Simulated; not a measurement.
Final energies of [ClGe]+ in kcal/mol relative to the state "singlet", each level at its own relaxed geometry (unnamed code in def2-TZVP; correlated levels with the program's default frozen cores; open shells unrestricted; singlets unrestricted at PBE, unrestricted at r2SCAN, unrestricted at B3LYP (VWN5), unrestricted at PBE0, unrestricted at CCSD(T)). These are local relaxations, not a global search.

The multiplicity alone is fixed; the levels may sit in different spatial states of the open shells.

CCSD(T) started from a stationary point reached with PBE0/def2-TZVP, and so inherits that basin.

The structure taken as zero, at frozen-core CCSD(T)/def2-TZVP:

```xyz
2

Cl     0.0543    -0.0256    -1.0297
Ge    -0.0543     0.0256     1.0297
```
Charge +1, spin multiplicity 1.

| state | ends at CCSD(T) as | PBE | r2SCAN | B3LYP (VWN5) | PBE0 | CCSD(T) |
|---|---|---|---|---|---|---|
| singlet | bonds of the start (C∞v) | 0.0 | 0.0 | 0.0 | 0.0 | 0.0 |
| triplet | bonds of the start (C∞v) | 93.8 | 90.8 | 94.3 | 91.4 | ? |

**Question.** Estimate the withheld CCSD(T) energies.

**Answer.** 
- triplet, CCSD(T): 91.6
